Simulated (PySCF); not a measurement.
Ga(F)(Me)2(OH2) (C2H8FGaO), SMILES O.[F][Ga]([CH3])[CH3] (of its parts, which are bonded in the computed structure), neutral, multiplicity 1.

Coordinates come from a PBE0-D3(BJ)/def2-SVP optimisation.

Vertical ionisation energy (IE) and electron affinity (EA) in eV. Rows of orbital energies are one-electron estimates. Where ΔSCF, EOM or ADC give a negative EA the extra electron is unbound and the value depends on the basis.

```tsv
level	IE	EA
−ε(HOMO), −ε(LUMO), B3LYP/def2-TZVP (PySCF)	7.41	0.26
−ε(HOMO), −ε(LUMO), PBE/def2-TZVP (PySCF)	[?]	[?]
```

Q: Fill in the missing entries. (An estimate is asked for; the answer gives what the named calculation found.)

A: 
- −ε(HOMO), −ε(LUMO), PBE/def2-TZVP (PySCF), IE: 6.35
- −ε(HOMO), −ε(LUMO), PBE/def2-TZVP (PySCF), EA: 0.74
